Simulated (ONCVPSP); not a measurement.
## N (Z = 7): ONCV pseudisation with PBE, scalar-relativistic reference atom.

Input for ONCVPSP 4.0.1:

```
# ATOM AND REFERENCE CONFIGURATION
# atsym  z   nc   nv     iexc    psfile
  N 7.00    1    2        4      upf
#
#   n    l    f
    1    0    2.00
    2    0    2.00
    2    1    3.00
#
# PSEUDOPOTENTIAL AND OPTIMIZATION
# lmax
    2
#
#   l,   rc,      ep,       ncon, nbas, qcut
    0    0.75    0.00    5    7    9.10
    1    1.75    0.00    5    9    8.60
    2    1.35    0.36    5    8    8.40
#
# LOCAL POTENTIAL
# lloc, lpopt,  rc(5),   dvloc0
    4    5    0.50    3.00
#
# VANDERBILT-KLEINMAN-BYLANDER PROJECTORs
# l, nproj, debl
    0    2    0.70
    1    3    0.80
    2    1    2.50
#
# MODEL CORE CHARGE
# icmod, fcfact, rcfact
    3    3.25    1.45
#
# LOG DERIVATIVE ANALYSIS
# epsh1, epsh2, depsh
   -2.00    5.00    0.02
#
# OUTPUT GRID
# rlmax, drl
    6.00    0.01
#
# TEST CONFIGURATIONS
# ncnf
    4
# nvcnf
#   n    l    f
    2
    2    0    2.00
    2    1    2.00
#
    2
    2    0    2.00
    2    1    1.00
#
    2
    2    0    2.00
    2    1    0.00
#
    2
    2    0    1.00
    2    1    4.00
#
```

Command:

```bash
oncvpsp.x < N.dat > N.out
```

Output (shortened: citation, most of the input echo, consistency checks and plot data are left out):

```
ONCVPSP  (Optimized Norm-Conservinng Vanderbilt PSeudopotential)
scalar-relativistic version 4.0.1

test_data: must have ncon+3 <= nbas <= ncon+5, l=   0
 for nproj=2
ERROR: test_data found   1 ERROR; stopping
```

The run stopped because the input breaks a rule of the program on the basis size: nbas must lie between ncon + 3 and ncon + 5.

The run took about 0.01 s on one core of a shared server CPU.
